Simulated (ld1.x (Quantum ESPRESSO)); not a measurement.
# Scattering properties, PAW potential for Cf

Cf (Z = 98), PAW, made with ld1.x (Quantum ESPRESSO) 7.5 (Wu–Cohen, fully relativistic). Core [Xe] 4f14 5d10 6s2, reference 5f10 6p6 6d0 7s1 7p1. Waves: 7s (bound): rcut 2.75, rcutus 3.80 bohr; 7s channel at 0.05 Ry: rcut 2.75, rcutus 3.80 bohr; 6p (bound): rcut 2.30, rcutus 2.50 bohr; 7p (bound): rcut 2.30, rcutus 2.50 bohr; 6d (bound, empty): rcut 2.35, rcutus 2.90 bohr; 6d channel at 1.35 Ry: rcut 2.35, rcutus 2.90 bohr; 5f (bound): rcut 1.60, rcutus 1.75 bohr; 5f channel at 2.85 Ry: rcut 1.60, rcutus 1.75 bohr. Local part: all-electron potential smoothed inside 3.70 bohr (lloc = -1). Core correction: a·sin(br)/r model core, default radius (core density twice the valence density). Augmentation charge: BESSEL, radius 1.80 bohr.

Open shells are filled in proportion to 2j + 1 (rel_dist='average').

The phase is arctan(r·u′/u) with u = r·R(r), unwrapped; energies in Ry, scanned from -4 to 5 Ry. A pole is an energy at which the radial function vanishes at the test radius. The pseudo phase is shifted by a multiple of π to meet the all-electron one at the reference energy, and phase errors are pseudo minus all-electron; the curves can meet again beyond the range given. Levels narrower than the energy grid can be missing from the lists of poles.

| channel | radius (bohr) | reference energy (Ry) | poles, all-electron | poles, pseudo | unbroken range about the reference energy with phases within 0.05 rad | phase error 1 Ry above the reference energy (rad) |
| --- | --- | --- | --- | --- | --- | --- |
| s | 4.09 | -0.37 | 0.23, 3.80 | 0.23, 1.94, 4.15 | below 1.3 | -0.001 |
| p3/2 | 4.09 | -0.11 | -1.67, 1.32 | -1.67, 1.32 | below 2.7 | +0.001 |
| d3/2 | 4.09 | -0.17 | 0.07, 2.69 | 0.07, 2.69 | below 4.3 | +0.000 |
| d5/2 | 4.09 | -0.13 | 0.16, 2.82 | 0.16, 2.83 | below 4.5 | +0.000 |
| f5/2 | 4.09 | -0.48 | -0.47, 1.86 | -0.47, 1.88 | below 0.6 | +0.033 |
| f7/2 | 4.09 | -0.37 | -0.35, 1.90 | -0.35, 1.92 | below 0.6 | +0.055 |

The ghost test of this file was not conclusive.

Phases in the s channel:

```csv
E (Ry),all-electron,pseudo
-4.00,1.440,1.440
-3.76,1.435,1.435
-3.52,1.429,1.429
-3.28,1.423,1.423
-3.04,1.416,1.416
-2.80,1.408,1.408
-2.56,1.398,1.398
-2.32,1.387,1.386
-2.08,1.372,1.372
-1.84,1.353,1.353
-1.60,1.328,1.328
-1.36,1.292,1.291
-1.12,1.232,1.232
-0.88,1.114,1.113
-0.64,0.765,0.765
-0.40,-0.590,-0.590
-0.16,-1.317,-1.317
0.08,-1.509,-1.509
0.32,-1.602,-1.602
0.56,-1.667,-1.668
0.80,-1.730,-1.732
1.04,-1.806,-1.814
1.28,-1.926,-1.969
1.52,-2.191,-2.568
1.76,-3.006,-4.337
2.00,-4.023,-4.803
2.24,-4.365,-5.472
2.48,-4.501,-7.189
2.72,-4.574,-7.558
2.96,-4.620,-7.676
3.20,-4.654,-7.738
3.44,-4.680,-7.778
3.68,-4.702,-7.808
3.92,-4.722,-7.833
4.16,-4.741,-7.855
4.40,-4.760,-7.876
4.64,-4.780,-7.898
4.88,-4.804,-7.924
```

The calculation behind this needed 3.9 s (wall time) on one thread (processor not recorded).
